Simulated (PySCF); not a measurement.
An unknown is described by computed data only.

Formula: C3H11BO.

- 13C NMR: chemical shifts (computed TMS as zero) by class: 10.0 (3 C) ppm [GIAO KT2/pcSseg-1]
- 1H NMR: chemical shifts (computed TMS as zero) by class: 1.71 (2 H), 0.00 (9 H) ppm [GIAO KT2/pcSseg-1]
- Couplings: largest of the computed one-bond spin–spin couplings (means over like bonds): 13C–1H +120.7 (×9), 17O–1H -79.1 (×2), 13C–11B +54.6 (×3), 17O–11B +8.3 Hz [B3LYP/pcJ-1, spin–dipole term left out for some pairs]
- XPS: B1s 194.7, C1s 289.4 (×3), O1s 541.1 eV [ΔSCF SCAN, pcX-2 on the ionised atom, pcseg-1 elsewhere, spin-free X2C]
- NMR, other nuclei: isotropic shieldings of nuclei other than C and H, by class: 79 (1 B), 251 (1 O) ppm [GIAO KT2/pcSseg-1]
- Rotational structure: rotational constants A, B, C: 3.874, 3.849, 3.803 GHz [PBE0-D3(BJ)/def2-SVP]
- Polarisability: 62.8 au [wB97X-D/def2-SVPD]
- UV, strongest line: among the 10 lowest singlet transitions: S5 at 8.47 eV (146 nm, f = 0.080) [TDDFT wB97X-D/def2-SVPD]
- Dipole: 3.30 D [wB97X-D/def2-SVPD]

Gas-phase values; electronic properties from PySCF, density fitting. Levels stand in brackets. Isolated species at its PBE0-D3(BJ)/def2-SVP geometry, gas phase. NMR classes are plain means over equivalent atoms (diastereotopic ones count apart unless rotation or inversion swaps them), as if these changed places fast.

Task: Give a SMILES that accounts for the data.

Result: 3 carbons fall into 1 class: carbon bonded to B and 3 H (10.0 ppm, 3 C, up to 4.2 ppm apart in this geometry). Hydrogen classes from least to most shielded: 2 H on an oxygen bonded to B and 2 H (1.71 ppm), 9 H on 3 like atoms (carbon bonded to B and 3 H) (0.00 ppm, a mean of values up to 0.5 ppm apart in this geometry). The other shieldings belong to: 79 ppm, boron bonded to 3 C and O; 251 ppm, oxygen bonded to B and 2 H. The couplings run between: +120.7 Hz, carbon bonded to B and 3 H and its hydrogen (with 8 like pairs); -79.1 Hz, oxygen bonded to B and 2 H and its hydrogen (with 1 like pair); +54.6 Hz, carbon bonded to B and 3 H and boron bonded to 3 C and O (with 2 like pairs); +8.3 Hz, oxygen bonded to B and 2 H and boron bonded to 3 C and O. The core levels belong to: B1s 194.7 eV, boron bonded to 3 C and O; C1s 289.4 eV, carbon bonded to B and 3 H; O1s 541.1 eV, oxygen bonded to B and 2 H. One atom of each topological class was ionised and stands for its class. The optimised geometry has point group Cs and is a nearly spherical top. Structure: `CB(C)(C)<-O` (B(H2O)Me3). The assignments are read from this structure; whether some other isomer fits the data as well wasn't checked.

Run times: 5 timed runs behind this (inputs of 16 atoms) took 19 to 79 s of wall time each (median 34 s), on one thread of Arm Neoverse V1. For example: KT2/pcSseg-1 NMR shielding, 19 s; B3LYP/pcJ-1 indirect spin-spin coupling, 34 s; PBE0-D3(BJ)/def2-SVP geometry optimisation, 41 s; TDDFT wB97X-D/def2-SVPD, 79 s. This isn't a like-for-like benchmark. The hosts were shared, so the times are rough.
